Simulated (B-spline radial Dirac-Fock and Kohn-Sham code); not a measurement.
# X-ray form factors of berkelium in several charge states

These are calculated numbers from a B-spline atomic structure program; the model is configuration-average Dirac-Fock orbitals.

Configurations: Bk⁸⁷⁺ [He] 2s2 2p6; Bk⁹⁰⁺ [He] 2s2 2p3; Bk⁹²⁺ [He] 2s2 2p1; Bk⁹⁵⁺ 1s2. The first column is f₀ of Bk⁸⁷⁺, the others are differences from it.

```tsv
s (Å⁻¹)	Bk⁸⁷⁺	Δ Bk⁹⁰⁺	Δ Bk⁹²⁺	Δ Bk⁹⁵⁺
0	10.000	-3.000	-5.000	-8.000
0.1	9.998	-2.999	-4.999	-7.998
0.2	9.993	-2.997	-4.996	-7.993
0.3	9.984	-2.994	-4.990	-7.984
0.4	9.972	-2.989	-4.983	-7.972
0.5	9.956	-2.983	-4.973	-7.957
0.7	9.913	-2.968	-4.947	-7.915
0.9	9.858	-2.947	-4.913	-7.860
1.1	9.788	-2.921	-4.870	-7.792
1.4	9.660	-2.873	-4.792	-7.667
```
